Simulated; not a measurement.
Rg I, configuration [Rn] 5f14 6d8 7s1 7d2 (a chosen configuration; the ground configuration is not known). Method: scalar-relativistic Kohn-Sham, PBE, spin-polarised, spherical densities, finite nucleus; open shells are filled with parallel spins first (spin-orbit coupling, left out, can overturn this in heavy ions); Fermi nuclear charge, rms radius 6.05 fm (estimated from 0.836 A^(1/3) + 0.57 fm); computed with a radial shooting solver on a logarithmic mesh with Libxc functionals.

Radial electron density D(r) = 4 pi r^2 rho(r):

| r (bohr) | D(r) (e/bohr) | spin D(r) |
|---|---|---|
| 0.0007524 | 48.38 | 0.00228 |
| 0.001061 | 68.26 | 0.00313 |
| 0.001497 | 93.16 | 0.00407 |
| 0.002112 | 121.6 | 0.00492 |
| 0.002979 | 149.6 | 0.00530 |
| 0.004202 | 169.7 | 0.00469 |
| 0.005927 | 173.9 | 0.00274 |
| 0.008361 | 160.9 | 0.000129 |
| 0.01179 | 146.4 | -0.000525 |
| 0.01664 | 160.5 | 0.00442 |
| 0.02347 | 207.9 | 0.0155 |
| 0.0331 | 231.4 | 0.0311 |
| 0.04669 | 195.4 | 0.0635 |
| 0.06586 | 193.7 | 0.105 |
| 0.0929 | 231.0 | 0.0498 |
| 0.131 | 174.8 | 0.00167 |
| 0.1848 | 168.2 | 0.171 |
| 0.2607 | 155.5 | 0.0580 |
| 0.3678 | 76.29 | 0.170 |
| 0.5188 | 73.91 | 0.308 |
| 0.726 | 48.01 | 0.105 |
| 1.024 | 24.81 | 0.824 |
| 1.445 | 12.78 | 1.84 |
| 2.038 | 4.918 | 1.56 |
| 2.874 | 1.218 | 0.573 |
| 4.054 | 0.3180 | 0.260 |
| 5.719 | 0.3577 | 0.356 |
| 8.067 | 0.2500 | 0.250 |
| 11.38 | 0.05816 | 0.0582 |
| 16.05 | 0.004607 | 0.00461 |

D(r) has 6 maxima, at r = 0.00538, 0.0315, 0.0914, 0.215, 0.498, 6.00 bohr, and minima at 0.0125, 0.0561, 0.156, 0.411, 4.36 bohr, inside which lie 1.78, 10.53, 30.22, 62.73, 109.22 electrons.

Cost: the run behind this took 0.52 s on one thread (processor not recorded).
